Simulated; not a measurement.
Relaxation of CH$_{8}$O$_{2}$Si (12 atoms, charge 0, multiplicity 1), to a largest force component of 0.03 eV/Å in at most 50 steps.

Method: RKS PBE0-D4/def2-SVP.

```xyz
12
Properties=species:S:1:pos:R:3
Si -1.058 0.804 -0.536
O -0.615 -1.878 0.892
H -1.044 -0.240 -1.600
H -2.184 0.621 0.420
H -1.194 2.143 -1.186
H -0.235 -1.145 1.395
O 0.397 0.787 0.396
C 1.599 0.320 -0.159
H -1.490 -1.986 1.277
H 2.401 0.455 0.582
H 1.536 -0.755 -0.410
H 1.890 0.873 -1.071
```

Problem. Where does it end, and by what steps?

Solution. It converged. After 13 steps the energy has fallen by 0.098 eV; H11 moved furthest, 0.73 Å.

```
step  energy less start (eV)  largest force component (eV/Å)  accepted
   0                  0.0000                           1.135       yes
   1                 -0.0238                           1.186       yes
   2                 -0.0471                           0.621       yes
   3                 -0.0532                           0.250       yes
   4                 -0.0694                           0.397       yes
   5                 -0.0848                           0.243       yes
   6                 -0.0920                           0.171       yes
   7                 -0.0956                           0.070       yes
   8                 -0.0972                           0.043       yes
   9                 -0.0962                           0.188        no
  10                 -0.0977                           0.051       yes
  11                 -0.0979                           0.038       yes
  12                 -0.0979                           0.033       yes
  13                 -0.0980                           0.021       yes
```

```xyz
12
Properties=species:S:1:pos:R:3
Si -1.025 0.629 -0.566
O -1.000 -1.976 1.048
H -1.243 -0.398 -1.625
H -2.163 0.706 0.384
H -0.840 1.959 -1.231
H -0.268 -1.338 1.054
O 0.360 0.321 0.339
C 1.653 0.430 -0.199
H -1.530 -1.709 1.807
H 2.384 0.335 0.618
H 1.859 -0.365 -0.939
H 1.812 1.408 -0.689
```

Whether the end is a true minimum wasn't checked by a vibrational analysis.

Time of the run: 32 s on 2 threads of Arm Neoverse V1 (shared host), peak memory 0.2 GiB.
